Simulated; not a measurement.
Species: the arsenic ion As0.25+. Configuration: [Ar] 3d10 4s2 4p(up 2, down 0.75) (fractional occupations, a model configuration). Method: non-relativistic Kohn-Sham, LDA (Slater exchange, Perdew-Wang correlation), spin-polarised, spherical densities, point nucleus; computed with a radial shooting solver on a logarithmic mesh with Libxc functionals.

Local quantities along the radius. ELF = 1/(1 + alpha^2) is the electron localisation function; alpha = (tau - tau_W)/tau_unif compares the Pauli kinetic energy density with that of the uniform gas (summed over spins).

```
   r/bohr * ELF (the largest magnitude, 1, reaches the edge; | marks zero)
 0.003031 |                                                      *
 0.003978 |                                                      *
 0.005221 |                                                      *
 0.006909 |                                                      *
 0.009068 |                                                      *
   0.0119 |                                                      *
  0.01562 |                                                      *
  0.02067 |                                                      *
  0.02713 |                                                     *
  0.03562 |                                                 *
  0.04712 |                                   *
  0.06185 |                  *
  0.08119 |                *
   0.1066 |                              *
    0.141 |                                          *
   0.1851 |                                        *
   0.2429 |                      *
   0.3214 |             *
   0.4219 |                               *
   0.5538 |                                         *
   0.7269 |                                      *
   0.9618 |                      *
    1.262 |         *
    1.657 |                     *
    2.192 |                                       *
    2.878 |                                     *
    3.777 |                     *
    4.958 |    *
     6.56 *
    8.611 *
```

On this mesh the ELF has minima near r = 0.071, 0.32, 1.3 bohr, which separate the shells, and maxima near 0.16 (0.79), 0.55 (0.77), 2.5 (0.74).

Cost: the run behind this took 0.13 s of wall time on one thread of AMD EPYC 7R43. The host was shared with other jobs, which can slow a run.
